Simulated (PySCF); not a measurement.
Ga(Cl)2(OH)(NH3) (Cl2GaH4NO), SMILES N.[OH][Ga]([Cl])[Cl] (of its parts, which are bonded in the computed structure), neutral, multiplicity 1.

The structure is a stationary point at B3LYP-D3(BJ)/def2-SVP. The structure was generated by enumeration; whether it is a known compound was not checked. Other conformers were not sampled.

All values below come from PBE0/def2-TZVP (PySCF).

Symmetry labels are those of the subgroup Cs that the program uses (full group Cs).

Computed valence orbital energies around the gap with their symmetry:
| orbital | symmetry | energy (eV) |
|---|---|---|
| HOMO−7 | A' | -10.93 |
| HOMO−6 | A" | -10.08 |
| HOMO−5 | A' | -9.59 |
| HOMO−4 | A' | -8.77 |
| HOMO−3 | A" | -8.68 |
| HOMO−2 | A' | -8.59 |
| HOMO−1 | A" | -8.53 |
| HOMO | A" | -8.30 |
| LUMO | A' | -0.53 |
| LUMO+1 | A' | 0.24 |
| LUMO+2 | A' | 1.58 |
| LUMO+3 | A" | 1.79 |
